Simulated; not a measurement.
**Ligand exchange: C3H5ClSi + C3H8BCl → C2H2Cl2Si + C4H11B**

Gas-phase species: C3H5ClSi `C#C[SiH](C)Cl`, singlet; C3H8BCl `CC(C)BCl`, singlet; C2H2Cl2Si `C#C[SiH](Cl)Cl`, singlet; C4H11B `CBC(C)C`, singlet. The partners trade CH3 for Cl: Si–CH3 and B–Cl bonds give way to Si–Cl and B–CH3.

Shapes, held fixed at every level: PBE0-D4/def2-TZVP. Flexible molecules stand in one conformer, not always the lowest. Programs: an electronic-structure code. The zero-point and thermal change to 298 K, harmonic and unscaled (PBE0-D4/def2-TZVP), is -0.6 kJ/mol.

| level | kind | ΔH(298 K) (kJ/mol) | less CCSD(T)/CBS estimate |
| --- | --- | --- | --- |
| PBE-D4/def2-TZVPP | GGA | +13.1 | +1.5 |
| B3LYP-D4/def2-TZVPP | global hybrid | +10.5 | -1.1 |
| PBE0-D4/def2-TZVPP | global hybrid | +11.8 | +0.2 |
| MP2/def2-TZVPP | perturbation theory | +14.1 | +2.5 |
| CCSD(T)/def2-SVP | coupled cluster or CI | +24.6 | +13.0 |
| CCSD/def2-SVP | coupled cluster or CI | +22.8 | +11.2 |
| CCSD(T)/CBS estimate | coupled cluster or CI | +11.6 | 0.0 |

The highest level, CCSD(T)/CBS estimate, gives ΔH(298 K) = +11.6 kJ/mol; the levels span +10.5 to +24.6. The column of differences is taken from that level and isn't an error. No measured value is set beside it here. The CBS estimate extrapolates MP2 from def2-TZVPP and def2-QZVPP and adds CCSD(T) − MP2 in the triple-zeta set, cores frozen.

Time and hardware: 28 timed runs behind this (inputs of 7 to 16 atoms) needed 1.6 s to 4.8 min of wall time each (median 12 s), on 2 to 4 threads of Arm Neoverse V1 (where recorded), plus one NVIDIA H100 GPU for 3 of the runs. Some hosts and some GPUs were shared, so the times are rough. The program was a development build.
